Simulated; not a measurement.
Reactions of ClH2InS2, SMILES `[SH][In]([SH])[Cl]`.

Program: an electronic-structure code. Geometries: PBE0-D4/def2-TZVP. ΔE: electronic, gas phase. CCSD(T)/CBS is the MP2 limit (def2-TZVPP, def2-QZVPP) plus CCSD(T) − MP2 in def2-TZVPP, frozen cores. This one scheme is used for every species. Functionals use def2-TZVPP. B3LYP here is the variant with VWN-RPA as its local correlation; programs differ in this. def2 core potentials past Kr. For Ga, Ge, In outer-core shells are correlated without core-valence functions, which leaves a few kJ/mol of doubt a bond. Scalar relativity is left out up to krypton. Each species was taken in one conformer, which may not be the lowest.

```tsv
reaction	CCSD(T)/CBS(def2) (kJ/mol)
`[SH][In]([SH])[Cl]` + `N[SiH2]S[SiH2]N` → `[SH][InH][SH]` + `N[SiH2]S[SiH](N)Cl`	?
`[SH][In]([SH])[Cl]` + H₂ → `[SH][InH][SH]` + HCl	97
`[SH][In]([SH])[Cl]` + `OC(=S)O[SiH3]` → `[SiH3][O][In]([SH])[Cl]` + `OC(=S)S`	61
`[SH][In]([SH])[Cl]` + `[CH3][GeH2][C]#N` → `[CH3][In]([SH])[Cl]` + `N#[C][GeH2][SH]`	49
`[SH][In]([SH])[Cl]` + `CC(O)F` → `[F][In]([SH])[SH]` + `CC(O)Cl`	63
`[SH][In]([SH])[Cl]` + `C=CCO[SiH3]` → `[SiH3][O][In]([SH])[Cl]` + `C=CCS`	8
`[SH][In]([SH])[Cl]` + `[CH3][GaH][Cl]` → `[CH3][In]([SH])[Cl]` + `[SH][GaH][Cl]`	-3
`[SH][In]([SH])[Cl]` + `C[N](C)[Ga]([OH])[SH]` → `C[N](C)[In]([SH])[Cl]` + `[OH][Ga]([SH])[SH]`	?
```

Problem. Fill in the missing values. (Best estimate.)

Solution. The calculation gave: `[SH][In]([SH])[Cl]` + `N[SiH2]S[SiH2]N` → `[SH][InH][SH]` + `N[SiH2]S[SiH](N)Cl`: +6.0 kJ/mol; `[SH][In]([SH])[Cl]` + `C[N](C)[Ga]([OH])[SH]` → `C[N](C)[In]([SH])[Cl]` + `[OH][Ga]([SH])[SH]`: +25.6 kJ/mol.

Largest T1 diagnostic: 0.017, for `OC(=S)S`.

Wall-clock times of runs on species here (2 to 14 atoms): PBE0-D4/def2-TZVPP single point (22 runs), 0.05 to 10 s each on 2 to 4 threads, plus one NVIDIA H100 GPU for 4 of the runs; PBE0-D4/def2-TZVP vibrational analysis (16 runs), 0.15 s to 4.5 min each on 2 to 4 threads. They ran on various AMD EPYC, Arm Neoverse and Intel Xeon processors (where recorded). Some hosts and some GPUs were shared, and the program was a development build.
